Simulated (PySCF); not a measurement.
## Spin states and ions at one geometry of ThOS

PySCF 2.14.0, RKS B3LYP, Th Stuttgart RSC 1997 with ECP60, O def2-SVP, S def2-SVP; non-relativistic Hamiltonian with scalar-relativistic core potentials where named; density fitting; no spin-orbit coupling; singlets restricted, open shells unrestricted. The geometry is relaxed for charge 0, singlet, vacuum:

```xyz
3

Th   -0.6340    0.0000    0.2397
O     0.5767    0.0000    1.6721
S     0.3708    0.0000   -2.0054
```

Energies count from the relaxed state; an electron taken off or put on is at rest in vacuum. Charges and spins are Mulliken's.

Task: Order these states by energy, lowest first.
A. charge 0, triplet, vacuum
B. charge -1, doublet, vacuum
C. charge 0, singlet, vacuum
D. charge +1, doublet, vacuum

Result: B (-1.46 eV), C (0.00 eV), A (1.85 eV), D (8.11 eV).

Task: How do charge and spin on the first atom follow?

Result: 
```json
{"state": "charge 0, singlet, vacuum", "spin squared": "0.00", "charge on Th1 (e)": "0.69", "spin on Th1 (e)": "0.00", "dipole about the centre of mass (D)": "7.71"}
{"state": "charge 0, triplet, vacuum", "spin squared": "2.00", "charge on Th1 (e)": "0.53", "spin on Th1 (e)": "1.06", "dipole about the centre of mass (D)": "3.57"}
{"state": "charge +1, doublet, vacuum", "spin squared": "0.76", "charge on Th1 (e)": "1.29", "spin on Th1 (e)": "0.05", "dipole about the centre of mass (D)": "5.44"}
{"state": "charge -1, doublet, vacuum", "spin squared": "0.75", "charge on Th1 (e)": "-0.12", "spin on Th1 (e)": "1.01", "dipole about the centre of mass (D)": "5.12"}
```

With an electron taken off (doublet) the charges change, summed by element, by Th +0.60 e, O +0.09 e, S +0.31 e. The vertical ionisation energy is 8.11 eV, against −ε(HOMO) = 5.81 eV of the relaxed state. The level lies 2.3 eV too high, as is usual for semilocal functionals and global hybrids, which keep a self-interaction error.

With an electron put on (doublet) the charges change, summed by element, by Th -0.82 e, O -0.05 e, S -0.14 e. The vertical electron affinity is 1.46 eV, against −ε(LUMO) = 3.02 eV of the relaxed state. The basis has no diffuse functions, which an added electron needs. The added electron's level lies above zero.

Open shells may have lower solutions than those found.

Run times: 5 timed runs behind this (inputs of 3 atoms) needed 3.4 to 63 s of wall time each (median 9.9 s), on 2 threads of Arm Neoverse V1. The hosts were shared with other jobs, which can slow a run.
